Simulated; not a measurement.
Born–Oppenheimer molecular dynamics of CH7BSSi (11 atoms, charge 0, multiplicity 1). It starts from a relaxed structure.

All numbers below come from an electronic-structure code, RKS PBE-D4/STO-3G.

| Item | Value |
| --- | --- |
| ensemble | NVE (velocity Verlet) |
| time step | 2 fs |
| steps asked | 120 |
| starting velocities drawn for | 700 K |
| seed | 972940 |

Frames 4 fs apart, positions in Å.

Velocities at 180.0 fs (Å/ps):

```
B 3.03 4.10 3.86
Si 4.39 4.46 -2.35
C -0.01 4.87 3.62
S -4.22 -4.90 -3.32
H 1.83 -9.61 12.04
H -7.08 2.82 14.84
H -35.51 -19.96 26.02
H 25.37 21.07 4.88
H -5.69 -20.76 13.01
H 8.46 -25.43 26.01
H -7.66 -18.45 -10.30
```

```xyz
11
Properties=species:S:1:pos:R:3 time_fs=180.0 energy_less_start_eV=0.300 T=463
B -0.601 1.828 -0.350
Si 0.062 -0.047 -0.526
C 0.780 -0.646 1.168
S -1.496 -1.168 -1.379
H -0.731 2.694 -1.177
H -0.911 2.170 0.726
H 1.079 -0.180 -1.532
H 0.070 -1.333 1.747
H 1.745 -1.200 1.058
H 0.892 0.242 1.841
H -0.748 -2.284 -1.511
11
Properties=species:S:1:pos:R:3 time_fs=184.0 energy_less_start_eV=0.453 T=355
B -0.589 1.842 -0.331
Si 0.078 -0.027 -0.530
C 0.779 -0.629 1.181
S -1.516 -1.189 -1.393
H -0.713 2.635 -1.152
H -0.939 2.178 0.779
H 1.062 -0.256 -1.506
H 0.146 -1.266 1.741
H 1.692 -1.235 1.108
H 0.962 0.148 1.923
H -0.766 -2.361 -1.553
11
Properties=species:S:1:pos:R:3 time_fs=188.0 energy_less_start_eV=0.551 T=291
B -0.576 1.845 -0.296
Si 0.091 -0.006 -0.527
C 0.779 -0.612 1.189
S -1.536 -1.212 -1.405
H -0.688 2.626 -1.226
H -0.943 2.166 0.751
H 1.233 -0.296 -1.581
H 0.030 -1.320 1.747
H 1.690 -1.235 1.096
H 1.077 0.165 1.952
H -0.809 -2.340 -1.577
11
Properties=species:S:1:pos:R:3 time_fs=192.0 energy_less_start_eV=0.408 T=385
B -0.563 1.845 -0.282
Si 0.110 0.010 -0.527
C 0.770 -0.611 1.208
S -1.556 -1.232 -1.413
H -0.643 2.555 -1.203
H -0.969 2.195 0.792
H 1.230 -0.222 -1.459
H 0.023 -1.215 1.632
H 1.685 -1.232 1.024
H 1.116 0.186 1.865
H -0.785 -2.347 -1.595
11
Properties=species:S:1:pos:R:3 time_fs=196.0 energy_less_start_eV=0.542 T=281
B -0.551 1.838 -0.267
Si 0.126 0.020 -0.523
C 0.774 -0.609 1.198
S -1.572 -1.246 -1.418
H -0.600 2.553 -1.197
H -0.969 2.223 0.775
H 1.227 -0.086 -1.347
H -0.090 -1.196 1.667
H 1.614 -1.239 0.962
H 1.090 0.263 1.807
H -0.732 -2.349 -1.605
11
Properties=species:S:1:pos:R:3 time_fs=200.0 energy_less_start_eV=0.557 T=267
B -0.543 1.828 -0.257
Si 0.130 0.024 -0.511
C 0.756 -0.606 1.171
S -1.579 -1.257 -1.419
H -0.560 2.602 -1.193
H -0.957 2.248 0.743
H 1.402 0.050 -1.431
H -0.041 -1.112 1.719
H 1.614 -1.328 0.968
H 1.040 0.283 1.765
H -0.724 -2.279 -1.602
11
Properties=species:S:1:pos:R:3 time_fs=204.0 energy_less_start_eV=0.522 T=291
B -0.537 1.828 -0.266
Si 0.133 0.023 -0.507
C 0.739 -0.608 1.132
S -1.578 -1.260 -1.415
H -0.517 2.598 -1.112
H -0.961 2.273 0.778
H 1.348 0.163 -1.402
H -0.009 -1.072 1.809
H 1.535 -1.316 1.080
H 1.059 0.255 1.725
H -0.671 -2.286 -1.617
11
Properties=species:S:1:pos:R:3 time_fs=208.0 energy_less_start_eV=0.675 T=186
B -0.538 1.832 -0.261
Si 0.129 0.018 -0.510
C 0.716 -0.612 1.109
S -1.566 -1.258 -1.406
H -0.472 2.661 -1.138
H -0.932 2.231 0.750
H 1.190 0.214 -1.337
H -0.037 -1.048 1.823
H 1.573 -1.364 1.162
H 1.153 0.255 1.680
H -0.662 -2.283 -1.637
11
Properties=species:S:1:pos:R:3 time_fs=212.0 energy_less_start_eV=0.401 T=389
B -0.539 1.845 -0.266
Si 0.105 0.009 -0.515
C 0.713 -0.625 1.119
S -1.544 -1.250 -1.394
H -0.440 2.653 -1.125
H -0.941 2.202 0.798
H 1.280 0.220 -1.487
H -0.088 -0.977 1.743
H 1.510 -1.355 1.131
H 1.201 0.225 1.594
H -0.700 -2.261 -1.661
11
Properties=species:S:1:pos:R:3 time_fs=216.0 energy_less_start_eV=0.313 T=471
B -0.543 1.857 -0.266
Si 0.078 0.000 -0.532
C 0.721 -0.634 1.133
S -1.517 -1.237 -1.379
H -0.428 2.644 -1.109
H -0.951 2.183 0.812
H 1.249 0.128 -1.535
H -0.205 -0.930 1.735
H 1.464 -1.469 1.022
H 1.219 0.255 1.582
H -0.684 -2.309 -1.703
11
Properties=species:S:1:pos:R:3 time_fs=220.0 energy_less_start_eV=0.381 T=432
B -0.547 1.859 -0.257
Si 0.054 -0.008 -0.556
C 0.721 -0.643 1.142
S -1.486 -1.223 -1.362
H -0.429 2.697 -1.134
H -0.958 2.183 0.770
H 1.079 -0.029 -1.457
H -0.149 -0.871 1.708
H 1.352 -1.547 0.961
H 1.225 0.211 1.624
H -0.699 -2.284 -1.718
11
Properties=species:S:1:pos:R:3 time_fs=224.0 energy_less_start_eV=0.341 T=436
B -0.548 1.859 -0.267
Si 0.026 -0.013 -0.570
C 0.719 -0.644 1.128
S -1.460 -1.210 -1.347
H -0.448 2.683 -1.068
H -1.005 2.221 0.802
H 1.143 -0.188 -1.565
H -0.168 -0.889 1.801
H 1.244 -1.577 0.984
H 1.300 0.102 1.686
H -0.674 -2.240 -1.722
```

Of the whole run (240 fs, mean temperature of the second half 342 K): The conserved energy wandered by up to 8.8 meV per atom (net 5.2 meV per atom), which is poor conservation. The temperature averaged 0.49 of the 700 K drawn at the start: a run that starts near a minimum puts about half its kinetic energy into the potential. A step of 2 fs is long for free X–H stretches (periods near 10 fs) and can bias their spread and the temperature. A run of 0.24 ps of so small a system gives no equilibrium averages. Limits of this set-up: minimal basis.

The run took 3.7 min on 1 CPU thread of a shared host.
